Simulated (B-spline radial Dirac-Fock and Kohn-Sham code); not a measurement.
Compton profile of U⁺

System: the U⁺ ion, configuration [Rn] 5f2 7s2 7p1 (not the ground configuration).

Model: the impulse approximation on Dirac-Fock orbitals of the configuration average with a finite nucleus. Program: a radial B-spline solver. pz is in atomic units of momentum; subshell profiles are per electron, for a selection of subshells; open shells are spread over both j values by their weights.

```
 pz   J total  J 1s1/2   J 5s1/2   J 5p1/2   J 7p3/2
  0     13.45  0.00743     0.238     0.156      1.12
0.1     13.17  0.00743     0.237     0.156      1.11
0.2     12.42  0.00743     0.235     0.156      1.03
0.3     11.41  0.00743     0.231     0.156     0.828
0.4     10.44  0.00743     0.226     0.156     0.548
0.5     9.666  0.00743     0.220     0.156     0.303
0.6     9.110  0.00743     0.213     0.155     0.147
0.8     8.329  0.00743     0.195     0.154    0.0485
  1     7.615  0.00743     0.175     0.152    0.0437
1.2     6.927  0.00743     0.153     0.148    0.0374
1.4     6.345  0.00743     0.131     0.143    0.0249
1.6     5.895  0.00743     0.110     0.136    0.0141
1.8     5.546  0.00742    0.0907     0.127   0.00743
  2     5.255  0.00742    0.0739     0.117   0.00421
2.5     4.593  0.00742    0.0440    0.0887   0.00270
  3     3.945  0.00741    0.0298    0.0608   0.00250
  4     2.947  0.00740    0.0251    0.0238  0.000998
  5     2.414  0.00738    0.0227    0.0124  0.000317
  7     1.795  0.00733   0.00846    0.0107  0.000230
 10     1.088  0.00723   0.00311   0.00344  5.57e-05
 15    0.5372  0.00699   0.00142   0.00112  2.42e-05
 20    0.3078  0.00668  0.000337  0.000710  1.05e-05
 30    0.1241  0.00589  0.000225  8.80e-05  1.72e-06
 40   0.05969  0.00500  6.21e-05  6.45e-05  1.52e-06
 60   0.01963  0.00333  9.12e-06  3.29e-05    < 1e-6
100  0.004638  0.00132  5.75e-06  4.48e-06    < 1e-6
```

J(0) = 13.45. The 7s1/2 subshell gives the largest part, 21 %.

Mean momentum ⟨p⟩ by subshell (a.u.): 1s1/2 111, 2s1/2 39.6, 2p1/2 51.3, 2p3/2 41.3, 3s1/2 19.6, 3p1/2 23.3, 3p3/2 20.3, 3d3/2 24.4, 3d5/2 23.5, 4s1/2 10.5, 4p1/2 11.8, 4p3/2 10.6, 4d3/2 11.9, 4d5/2 11.5, 4f5/2 12.5, 4f7/2 12.3, 5s1/2 5.20, 5p1/2 5.59, 5p3/2 5.02, 5d3/2 5.08, 5d5/2 4.91, 5f5/2 3.81, 5f7/2 3.73, 6s1/2 2.28, 6p1/2 2.32, 6p3/2 2.02, 7s1/2 0.807, 7p1/2 0.766, 7p3/2 0.702.

Values without a named source are computed, but for edge energies of neutral atoms, which are taken from tables.
